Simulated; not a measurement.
Program: an electronic-structure code. Geometries: PBE0-D4/def2-TZVP. ΔE: electronic, gas phase. CCSD(T)/CBS is the MP2 limit (def2-TZVPP, def2-QZVPP) plus CCSD(T) − MP2 in def2-TZVPP, frozen cores. For Ge outer-core shells are correlated without core-valence functions, which leaves a few kJ/mol of doubt a bond. Scalar relativity is left out up to krypton. One conformer a species, not always the lowest.

Reaction (ligand exchange at the Si–N bond): `CN[SiH3]` + `[CH3][Ge][OH]` → `[CH3][Ge][O][SiH3]` + CH₃NH₂

`CN[SiH3]`:

```xyz
10

C    -1.365   -0.247   -0.168
N    -0.236    0.574    0.213
Si    1.393    0.069    0.023
H    -2.239    0.372   -0.391
H    -1.124   -0.799   -1.080
H    -1.655   -0.983    0.594
H    -0.440    1.221    0.957
H     1.612   -0.301   -1.402
H     1.795   -1.117    0.840
H     2.260    1.211    0.413
```

`[CH3][Ge][OH]`:

Cartesian coordinates in Å:
```
C 0.313 0.770 0.262
Ge -1.325 0.075 -0.657
O -0.872 -1.658 -0.663
H 0.414 0.301 1.247
H 0.287 1.853 0.396
H 1.204 0.514 -0.323
H -0.021 -1.853 -0.261
```

`[CH3][Ge][O][SiH3]`:

```xyz
10

C     1.361   -1.402    1.156
Ge   -0.409   -0.517    1.278
O    -0.261    0.321   -0.307
Si   -1.227    1.333   -1.161
H     1.381   -2.033    0.262
H     1.588   -2.010    2.034
H     2.135   -0.638    1.031
H    -1.530    0.731   -2.485
H    -2.509    1.585   -0.442
H    -0.529    2.629   -1.367
```

CH₃NH₂:

```xyz
7

C    -0.180   -0.436   -0.317
N     0.323    0.447    0.721
H    -0.437    0.054   -1.268
H    -1.074   -0.948    0.045
H     0.565   -1.206   -0.530
H    -0.357    1.164    0.941
H     1.159    0.925    0.409
```

```
             species  CCSD(T)/CBS(def2) energy (Eh)
          `CN[SiH3]`                     -386.04948
     `[CH3][Ge][OH]`                    -2191.75471
`[CH3][Ge][O][SiH3]`                    -2482.07221
              CH₃NH₂                      -95.75281
```

Q: Work out ΔE.

A: ΔE = (-2482.07221) + (-95.75281) − (-386.04948) − (-2191.75471) = -0.02083 Eh = -0.57 eV.

Q: What do rigid-rotor, harmonic-oscillator terms from PBE0-D4/def2-TZVP frequencies (298.15 K, 1 bar) make of the CCSD(T)/CBS value? (Estimate.)

A: Computed: ΔZPE = +0.02 eV, ΔH = -0.53 eV, ΔS = 5 J/(mol·K), ΔG = -0.55 eV.

Largest T1 diagnostic among the species: 0.014.

From BLYP to BHLYP (50 % exact exchange), in def2-TZVPP and without D4, ΔE moves by −0.07 eV. In def2-TZVPP, CCSD(T) changes the Hartree–Fock value by +0.12 eV (the triples alone add +0.01 eV) and MP2 changes it by +0.12 eV.

Wall-clock times of runs on species here (7 to 10 atoms): PBE0-D4/def2-TZVPP single point (4 runs), 1.1 to 6.5 s each on 2 threads; CCSD(T)/def2-TZVPP single point (4 runs), 2.4 to 53 s each on 2 threads, plus one NVIDIA H100 GPU for 2 of the runs; CCSD(T)/def2-QZVPP single point, 9 s on one NVIDIA H100 GPU, with 2 threads; MP2/def2-QZVPP single point (3 runs), 4.9 to 35 s each on 2 threads, plus one NVIDIA H100 GPU for one of the runs; PBE0-D4/def2-TZVP relaxation (4 runs), 4.4 to 70 s each on 2 threads; PBE0-D4/def2-TZVP vibrational analysis (4 runs), 25 s to 7.9 min each on 2 threads. The processor wasn't recorded. Some GPUs were shared, and the program was a development build.
